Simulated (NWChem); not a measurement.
```
      SMILES  formula       geometry optimised at
-  ---------  -------  --------------------------
A  C[SiH2]NC  C2H9NSi               PBE0/def2-SVP
B     COCC=O   C3H6O2  B3LYP/6-31G* (spherical d)
C  C1(OCO1)C   C3H6O2  B3LYP/6-31G* (spherical d)
D    F[SiH3]    SiH3F               PBE0/def2-SVP
```

Rank by dipole moment, lowest first, as NWChem gives it at TPSSh/def2-TZVP. Flexible species stand in one conformer each, which need not be the lowest.

C (0.35 D), A (0.89 D), D (1.30 D), B (2.09 D)
